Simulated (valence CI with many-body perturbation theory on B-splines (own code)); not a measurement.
# Ds CVI: calculated level list

Computed by relativistic CI+MBPT: three valence electrons over a frozen Dirac-Fock core [He], radial functions for each j: 11 s, 11 p, 9 d, 7 f, 5 g, 2 h, 1 i, with the one-electron correlation potential Σ1, the two-electron term Σ2, the three-electron term Σ3, Breit, model QED; selected CI, second order for the rest (own B-spline code, finite nucleus).

No measured spectrum was set against this ion. As an estimate, large intervals hold to a few tenths of a per cent, small ones and those within an open d or f shell to about a per cent.

Levels 46 to 90 of 99, with energies above the lowest level, (2s^2 2p1/2) J=1/2. "Leading %" is the weight of the configuration and term that name the level; weights of strongly mixed levels are sums over their largest components and can fall short. In the jj column 3d3/2^4 stands for four electrons in 3d with j = 3/2.

```csv
No.,Configuration,Term,J,E (eV),Leading %,Leading jj,Second component
46,2s2p4s,⁴P°,1/2,39528,81,2s 2p1/2 4s (100 %),18 % 2s2p4s ²P°
47,2s2p4s,⁴P°,3/2,39565,56,2s 2p1/2 4s (100 %),44 % 2s2p4s ²P°
48,2s2p4p,⁴D,1/2,39575,69,2s 2p1/2 4p1/2 (100 %),21 % 2s2p4p ²P
49,2s2p4s,²P°,1/2,39583,92,2s 2p1/2 4s (100 %),8 % 2s2p4s ⁴P°
50,2s2p4p,⁴D,3/2,39611,38,2s 2p1/2 4p1/2 (100 %),36 % 2s2p4p ²D
51,2s2p4p,⁴P,1/2,39640,42,2s 2p1/2 4p1/2 (100 %),31 % 2s2p4p ²S
52,2s2p3s,⁴P°,5/2,40086,100,2s 2p3/2 3s (100 %),
53,2p²4s,⁴P,1/2,40095,44,2p1/2^2 4s (98 %),32 % 2p²4s ²S
54,2p²4p,²P°,1/2,40136,48,2p1/2^2 4p1/2 (98 %),37 % 2p²4p ⁴D°
55,2s2p3s,²P°,3/2,40141,73,2s 2p3/2 3s (100 %),27 % 2s2p3s ⁴P°
56,2s2p3p,²D,5/2,40248,44,2s 2p3/2 3p1/2 (99 %),38 % 2s2p3p ⁴D
57,2s2p3p,⁴P,3/2,40257,45,2s 2p3/2 3p1/2 (100 %),28 % 2s2p3p ⁴S
58,2s2p3s,²P°,1/2,40266,89,2s 2p3/2 3s (100 %),11 % 2s2p3s ⁴P°
59,2s2p3s,²P°,3/2,40287,83,2s 2p3/2 3s (99 %),17 % 2s2p3s ⁴P°
60,2s2p3p,²P,1/2,40413,45,2s 2p3/2 3p1/2 (98 %),22 % 2s2p3p ²S
61,2s2p3p,²D,3/2,40413,59,2s 2p3/2 3p1/2 (98 %),19 % 2s2p3p ²P
62,2s²4p,²P°,3/2,40547,98,2s^2 4p3/2 (98 %),
63,2s²4d,²D,3/2,40580,98,2s^2 4d3/2 (98 %),
64,2p²3s,⁴P,3/2,40589,88,2p1/2 2p3/2 3s (99 %),8 % 2p²3s ²P
65,2p²3s,²D,5/2,40599,66,2p1/2 2p3/2 3s (99 %),34 % 2p²3s ⁴P
66,2p²3s,²P,1/2,40606,65,2p1/2 2p3/2 3s (97 %),32 % 2p²3s ⁴P
67,2p²3s,²D,3/2,40613,62,2p1/2 2p3/2 3s (98 %),36 % 2p²3s ²P
68,2p²3p,⁴P°,1/2,40680,50,2p1/2 2p3/2 3p1/2 (100 %),28 % 2p²3p ⁴D°
69,2p²3p,⁴D°,3/2,40682,52,2p1/2 2p3/2 3p1/2 (100 %),24 % 2p²3p ²D°
70,2p²3p,²F°,5/2,40686,51,2p1/2 2p3/2 3p1/2 (100 %),30 % 2p²3p ²D°
71,2p²3p,²P°,3/2,40811,44,2p1/2 2p3/2 3p1/2 (99 %),22 % 2p²3p ²D°
72,2s2p4p,⁴P,3/2,40847,32,2s 2p1/2 4p3/2 (100 %),26 % 2s2p4p ⁴D
73,2s²4d,²D,5/2,40854,95,2s^2 4d5/2 (95 %),
74,2s²4f,²F°,5/2,40868,98,2s^2 4f5/2 (98 %),
75,2s2p4d,⁴F°,3/2,40875,57,2s 2p1/2 4d3/2 (100 %),16 % 2s2p4d ²D°
76,2s2p4p,²D,5/2,40886,44,2s 2p1/2 4p3/2 (97 %),38 % 2s2p4p ⁴D
77,2s2p4p,²D,3/2,40888,41,2s 2p1/2 4p3/2 (99 %),26 % 2s2p4p ²P
78,2s2p4p,²P,1/2,40890,44,2s 2p1/2 4p3/2 (99 %),21 % 2s2p4p ²S
79,2s2p4d,²F°,5/2,40911,40,2s 2p1/2 4d3/2 (100 %),35 % 2s2p4d ⁴F°
80,2s2p4d,²D°,3/2,40919,29,2s 2p1/2 4d3/2 (100 %),22 % 2s2p4d ²P°
81,2s2p4d,⁴D°,1/2,40922,51,2s 2p1/2 4d3/2 (100 %),44 % 2s2p4d ²P°
82,2s²4f,²F°,7/2,40994,98,2s^2 4f7/2 (98 %),
83,2s2p4d,⁴D°,5/2,41151,28,2s 2p1/2 4d5/2 (100 %),26 % 2s2p4d ⁴P°
84,2s2p4f,⁴G,5/2,41162,42,2s 2p1/2 4f5/2 (100 %),19 % 2s2p4f ²D
85,2s2p4d,²F°,7/2,41187,44,2s 2p1/2 4d5/2 (100 %),34 % 2s2p4d ⁴F°
86,2s2p4d,²F°,5/2,41193,36,2s 2p1/2 4d5/2 (100 %),30 % 2s2p4d ²D°
87,2s2p4d,²P°,3/2,41196,40,2s 2p1/2 4d5/2 (100 %),29 % 2s2p4d ²D°
88,2s2p4f,²G,7/2,41200,42,2s 2p1/2 4f5/2 (100 %),31 % 2s2p4f ⁴G
89,2s2p4f,⁴G,5/2,41202,32,2s 2p1/2 4f5/2 (100 %),31 % 2s2p4f ²F
90,2s2p4f,⁴F,3/2,41204,45,2s 2p1/2 4f5/2 (100 %),44 % 2s2p4f ²D
```

Run time: the run behind this took 1.7 min of wall time on one thread of Intel Xeon Platinum 8488C (Sapphire Rapids). The host was shared with other jobs, which can slow a run.
